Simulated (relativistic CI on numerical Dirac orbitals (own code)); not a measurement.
**At LVIII: q coefficients and field-shift factors**

Calculated at this level of theory: Dirac-Coulomb-Breit CI, separate exchange-only KLI orbitals for each configuration, derivatives by finite differences, unscaled Slater integrals, QED left out (own radial code, finite nucleus).

Configuration list (outside the closed core [Ne] 3s2): 3p⁶3d¹⁰, 3p⁶3d⁹4s, 3p⁶3d⁹4p, 3p⁶3d⁹4d, 3p⁵3d¹⁰4s, 3p⁶3d⁹4f, 3p⁵3d¹⁰4p, 3p⁶3d⁸4s². Levels of other configurations are missing.

With x = (α/α₀)² − 1 an excitation energy changes as ω = ω₀ + qx; K = 2q/ω₀ is the relative enhancement. Terms are leading LS components, so labels can repeat. The field-shift factor is F = δν/δ⟨r²⟩ for the transition from the lowest level.

Lowest level 3p⁶3d¹⁰ ¹S0.

| Level | ω₀ (cm⁻¹) | q (cm⁻¹) | K | F (GHz/fm²) |
| --- | --- | --- | --- | --- |
| 3p⁶3d⁹4s ³D3 | 17993412 | -3.327e+06 | -0.37 | 7760 |
| 3p⁶3d⁹4s ¹D2 | 18012572 | -3.323e+06 | -0.369 | 7750 |
| 3p⁶3d⁹4p ³P°2 | 19019103 | -3.083e+06 | -0.324 | 1040 |
| 3p⁶3d⁹4p ³F°3 | 19030289 | -3.086e+06 | -0.324 | 1040 |
| 3p⁶3d⁹4s ³D1 | 19038368 | -2.261e+06 | -0.237 | 7820 |
| 3p⁶3d⁹4s ³D2 | 19049916 | -2.26e+06 | -0.237 | 7810 |
| 3p⁶3d⁹4p ³F°2 | 20063274 | -2.022e+06 | -0.202 | 1090 |
| 3p⁶3d⁹4p ³D°1 | 20098202 | -2.012e+06 | -0.2 | 1090 |
| 3p⁶3d⁹4p ³F°4 | 20747816 | -819000 | -0.079 | 374 |
| 3p⁶3d⁹4p ¹D°2 | 20764344 | -821400 | -0.0791 | 393 |
| 3p⁶3d⁹4p ¹P°1 | 20775858 | -819600 | -0.0789 | 400 |
| 3p⁶3d⁹4p ³D°3 | 20797643 | -815300 | -0.0784 | 374 |
| 3p⁶3d⁹4p ³P°0 | 21760814 | 253700 | 0.0233 | 429 |
| 3p⁶3d⁹4p ³P°1 | 21802146 | 245700 | 0.0225 | 438 |
| 3p⁶3d⁹4p ³F°3 | 21806214 | 247500 | 0.0227 | 425 |
| 3p⁶3d⁹4p ³D°2 | 21831395 | 245500 | 0.0225 | 438 |
| 3p⁶3d⁹4d ³P1 | 22189213 | -728800 | -0.0657 | 403 |
| 3p⁶3d⁹4d ³G4 | 22236983 | -726400 | -0.0653 | 395 |
| 3p⁶3d⁹4d ³D2 | 22251075 | -725800 | -0.0652 | 399 |
| 3p⁶3d⁹4d ³F3 | 22275239 | -721400 | -0.0648 | 396 |
| 3p⁶3d⁹4d ¹P1 | 22570179 | -345200 | -0.0306 | 413 |
| 3p⁶3d⁹4d ³G5 | 22587317 | -345700 | -0.0306 | 412 |
| 3p⁶3d⁹4d ³D3 | 22627309 | -341200 | -0.0302 | 413 |

At this charge energies of transitions that change n are usually good to better than 1 %, and those within a shell (Δn = 0) to a few per cent.
